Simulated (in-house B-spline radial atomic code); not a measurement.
The outermost shell (largest non-relativistic mean radius) with and without relativity; Dirac values are averaged over j. Computed with a radial B-spline atomic code at the basis-set limit: non-relativistic Hartree-Fock and Dirac-Hartree-Fock, averages of the configuration (point nuclei without relativity, finite nuclei with it).

```
ion      configuration  outermost shell  radius non-relativistic (bohr)  radius Dirac (bohr)  radius change (%)  level non-relativistic (eV)  level Dirac (eV)  spin-orbit splitting (eV)
 V+           [Ar] 3d4               3d                          1.4884               1.4976              0.615                      -14.796           -14.687                   0.053819
Zn+      [Ar] 3d10 4s1               4s                          2.5663               2.5256            -1.5885                      -16.645           -16.946                          -
 I+  [Kr] 4d10 5s2 5p4               5p                          2.3614               2.3364            -1.0555                      -19.461           -19.529                     1.2136
Pr+       [Xe] 4f3 6s1               6s                          4.5007               4.3134            -4.1616                       -9.466           -9.8834                          -
Nd+       [Xe] 4f4 6s1               6s                          4.4474               4.2524            -4.3836                       -9.578           -10.023                          -
Gd+   [Xe] 4f7 5d1 6s1               6s                          4.0893               3.8588            -5.6362                      -10.500            -11.19                          -
Ac+           [Rn] 7s2               7s                           4.521               4.1095            -9.1009                       -9.679           -10.698                          -
Md+      [Rn] 5f13 7s1               7s                          4.3671               3.6536            -16.339                       -9.768           -11.767                          -
```

Timing: 16 timed runs behind this took 0.05 to 2.3 s of wall time each (median 0.78 s), on one thread (processor not recorded).
